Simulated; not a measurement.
All-electron atom: Ts in [Rn] 5f14 6d10 7s2 7p5 (a chosen configuration; the ground configuration is not known).

Method: non-relativistic Kohn-Sham, r2SCAN, spin-polarised, spherical densities, point nucleus; open shells are filled with parallel spins first (spin-orbit coupling, left out, can overturn this in heavy ions); meta-GGA in the generalised Kohn-Sham scheme; relativity is left out, which matters for an element this heavy; computed with a radial shooting solver on a logarithmic mesh with Libxc functionals.

Energy parts (eV):
| part | energy |
|---|---|
| total | -1235570.53 |
| kinetic | 1235380.00 |
| electron-nucleus | -2924031.20 |
| Hartree | 470584.05 |
| exchange-correlation | -17503.37 |

Orbitals (lengths in bohr, moments of r in powers of bohr; r(90%) holds 90 % of the orbital's charge):
| orbital | occ. | eigenvalue (eV) | <1/r> | r(90%) |
|---|---|---|---|---|
| 1s up | 1 | -165618.7 | 116.4 | 0.0229 |
| 1s down | 1 | -165618.7 | 116.4 | 0.0229 |
| 2s up | 1 | -30227.84 | 27.89 | 0.0819 |
| 2s down | 1 | -30227.84 | 27.89 | 0.0819 |
| 2p up | 3 | -29462.45 | 27.94 | 0.0725 |
| 2p down | 3 | -29462.44 | 27.94 | 0.0725 |
| 3s up | 1 | -8301.908 | 11.22 | 0.190 |
| 3s down | 1 | -8301.906 | 11.22 | 0.190 |
| 3p up | 3 | -7908.588 | 11.20 | 0.183 |
| 3p down | 3 | -7908.582 | 11.20 | 0.183 |
| 3d up | 5 | -7173.686 | 11.17 | 0.163 |
| 3d down | 5 | -7173.678 | 11.17 | 0.163 |
| 4s up | 1 | -2427.516 | 5.337 | 0.380 |
| 4s down | 1 | -2427.508 | 5.337 | 0.380 |
| 4p up | 3 | -2230.716 | 5.269 | 0.379 |
| 4p down | 3 | -2230.706 | 5.269 | 0.379 |
| 4d up | 5 | -1860.672 | 5.145 | 0.374 |
| 4d down | 5 | -1860.661 | 5.145 | 0.374 |
| 4f up | 7 | -1339.574 | 4.975 | 0.352 |
| 4f down | 7 | -1339.564 | 4.975 | 0.352 |
| 5s up | 1 | -641.8225 | 2.666 | 0.723 |
| 5s down | 1 | -641.7993 | 2.666 | 0.723 |
| 5p up | 3 | -552.7191 | 2.587 | 0.742 |
| 5p down | 3 | -552.6947 | 2.587 | 0.742 |
| 5d up | 5 | -389.6861 | 2.423 | 0.786 |
| 5d down | 5 | -389.6592 | 2.423 | 0.786 |
| 5f up | 7 | -177.1966 | 2.131 | 0.892 |
| 5f down | 7 | -177.1624 | 2.132 | 0.892 |
| 6s up | 1 | -126.0567 | 1.260 | 1.46 |
| 6s down | 1 | -126.0042 | 1.259 | 1.46 |
| 6p up | 3 | -93.8570 | 1.176 | 1.56 |
| 6p down | 3 | -93.8140 | 1.176 | 1.56 |
| 6d up | 5 | -40.4310 | 0.9837 | 1.90 |
| 6d down | 5 | -40.3546 | 0.9852 | 1.89 |
| 7s up | 1 | -14.1027 | 0.5039 | 3.57 |
| 7s down | 1 | -13.4126 | 0.5045 | 3.59 |
| 7p up | 3 | -6.9284 | 0.4239 | 4.29 |
| 7p down | 2 | -6.2670 | 0.4210 | 4.35 |

The highest occupied level is 7p down at -6.267 eV. Virial ratio -V/T = 2.00015. The electron density at the nucleus is 1.165e+06 e/bohr^3.

Cost: the run behind this took 0.25 s of wall time on one thread (processor not recorded).
